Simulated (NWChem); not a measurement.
System: BPH₆; SMILES of its parts B.P

The following NWChem deck was run.

```
start job
memory heap 200 mb stack 900 mb global 1100 mb
geometry units angstroms
  B      0.456993     1.070015     0.742648
  H      1.588468     0.799740     0.998636
  H      0.338967     2.011150     0.021634
  H     -0.256159     1.103446     1.696136
  P     -0.174040    -0.407520    -0.282843
  H      0.433736    -0.747543    -1.481927
  H     -1.475842    -0.433192    -0.759796
  H     -0.182732    -1.687171     0.251233
end
basis spherical
  * library def2-svp
end
dft
  xc b3lyp
  iterations 150
end
task dft hessian
driver
  maxiter 150
  inhess 2
end
task dft optimize
```

Excerpt of the output:

```
             Northwest Computational Chemistry Package (NWChem) 7.3.0
             --------------------------------------------------------

 C3  symmetry detected

                             Geometry "geometry" -> ""
                             -------------------------

 Output coordinates in angstroms (scale by  1.889725989 to convert to a.u.)

  No.       Tag          Charge          X              Y              Z
 ---- ---------------- ---------- -------------- -------------- --------------
    1 B                    5.0000     0.00000000     0.00000000    -1.36626295
    2 H                    1.0000     0.74143775     0.88186550    -1.66899110
    3 H                    1.0000     0.39299905    -1.08303668    -1.66899110
    4 H                    1.0000    -1.13443680     0.20117118    -1.66899110
    5 P                   15.0000     0.00000000     0.00000000     0.53976542
    6 H                    1.0000     1.17427496    -0.20817631     1.24726893
    7 H                    1.0000    -0.76742345    -0.91286379     1.24726893
    8 H                    1.0000    -0.40685151     1.12104010     1.24726893

 Effective nuclear repulsion energy (a.u.)      59.9791687250

      Symmetry information
      --------------------

 Group name             C3
 Group number              5
 Group order               3
 No. of unique centers     4

                                Z-matrix (autoz)
                                --------

 Units are Angstrom for bonds and degrees for angles

[...]

      ----------------------
      Optimization converged
      ----------------------

  Step       Energy      Delta E   Gmax     Grms     Xrms     Xmax
  ---- ---------------- -------- -------- -------- -------- --------
@    5    -369.68094726 -4.0D-08  0.00001  0.00000  0.00034  0.00058
                                     ok       ok       ok       ok

                                Z-matrix (autoz)
                                --------

 Units are Angstrom for bonds and degrees for angles

      Type          Name      I     J     K     L     M      Value     Gradient
      ----------- --------  ----- ----- ----- ----- ----- ---------- ----------
    1 Stretch                  1     2                       1.21880   -0.00000
    2 Stretch                  1     3                       1.21880   -0.00000
    3 Stretch                  1     4                       1.21880   -0.00000
    4 Stretch                  1     5                       1.94886    0.00001
    5 Stretch                  5     6                       1.41757    0.00000
    6 Stretch                  5     7                       1.41757    0.00000
    7 Stretch                  5     8                       1.41757    0.00000
    8 Bend                     1     5     6               118.17607   -0.00000
    9 Bend                     1     5     7               118.17607   -0.00000
   10 Bend                     1     5     8               118.17607   -0.00000
   11 Bend                     2     1     3               114.70506    0.00000
   12 Bend                     2     1     4               114.70506    0.00000
   13 Bend                     2     1     5               103.52586   -0.00000
   14 Bend                     3     1     4               114.70506    0.00000
   15 Bend                     3     1     5               103.52586   -0.00000
   16 Bend                     4     1     5               103.52586   -0.00000
   17 Bend                     6     5     7                99.53008    0.00000
   18 Bend                     6     5     8                99.53008    0.00000
   19 Bend                     7     5     8                99.53008    0.00000
   20 Torsion                  2     1     5     6         -59.96785    0.00000
   21 Torsion                  2     1     5     7        -179.96785    0.00000
   22 Torsion                  2     1     5     8          60.03215    0.00000
   23 Torsion                  3     1     5     6          60.03215    0.00000
   24 Torsion                  3     1     5     7         -59.96785    0.00000
   25 Torsion                  3     1     5     8        -179.96785    0.00000
   26 Torsion                  4     1     5     6        -179.96785    0.00000
   27 Torsion                  4     1     5     7          60.03215    0.00000
   28 Torsion                  4     1     5     8         -59.96785    0.00000

                         Geometry "geometry" -> "geometry"
                         ---------------------------------

 Output coordinates in angstroms (scale by  1.889725989 to convert to a.u.)

[...]
```

Level: B3LYP/def2-SVP.
